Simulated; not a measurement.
Cost and result up the ladder for TiCp(NH2)3 (C5H11N3Ti) (20 atoms). Charge 0, multiplicity 1. Geometry: B3LYP-D4/def2-SVP.

```tsv
atom	x (Å)	y (Å)	z (Å)
Ti1	-0.157	-0.580	-0.077
C2	-0.432	1.746	-0.656
C3	0.927	1.404	-0.909
C4	1.539	1.102	0.329
C5	0.560	1.251	1.350
C6	-0.649	1.669	0.742
H7	-1.174	2.004	-1.410
H8	1.398	1.358	-1.889
H9	2.565	0.767	0.474
H10	0.710	1.068	2.413
H11	-1.593	1.842	1.255
N12	0.662	-1.765	1.155
H13	0.950	-2.692	0.849
H14	1.018	-1.585	2.090
N15	0.240	-1.415	-1.732
H16	1.076	-1.317	-2.303
H17	-0.481	-1.904	-2.258
N18	-2.014	-0.920	0.090
H19	-2.352	-1.739	0.591
H20	-2.792	-0.294	-0.105
```

The program on 4 threads of Arm Neoverse V1 on a shared host. Times are rough, and most runs start from the orbitals of an earlier one. PBE0-D4/def2-TZVPD serves as the yardstick here, not as an exact answer. Differences are given only for rows in sets of like size (and for xTB, whose basis is part of the method), since another set adds its own error. Binding counts from free atoms at the same level (Ti triplet, C triplet, H doublet, N quartet; other spins of the atoms weren't run), without zero-point energy or a counterpoise term.

B3LYP takes the VWN-RPA correlation. Correlated methods freeze 13 core orbitals; core or outer-core shells of Ti are correlated, in sets that lack core-valence functions.

Correlated methods converge slowly with the basis.

```csv
level,functions,wall time,binding energy per atom (eV),difference from PBE0-D4/def2-TZVPD (eV),remarks
PBE-D4/def2-SVP,198,4.1 s,4.54,–,–
PBE0-D4/def2-SVP,198,6 s,4.39,–,–
PBE0-D4/def2-TZVP,359,14 s,4.36,0.00,–
MP2/def2-TZVP,359,18 s,4.28,-0.08,test for broken spin undecided
BHLYP-D4/def2-TZVP,359,20 s,4.12,-0.24,–
B3LYP-D4/def2-TZVP (with forces),359,21 s,4.33,-0.03,–
PBE0-D4/def2-TZVPD,443,22 s,4.36,0.00,–
B3LYP-D4/def2-TZVPD,443,23 s,4.33,-0.03,–
```
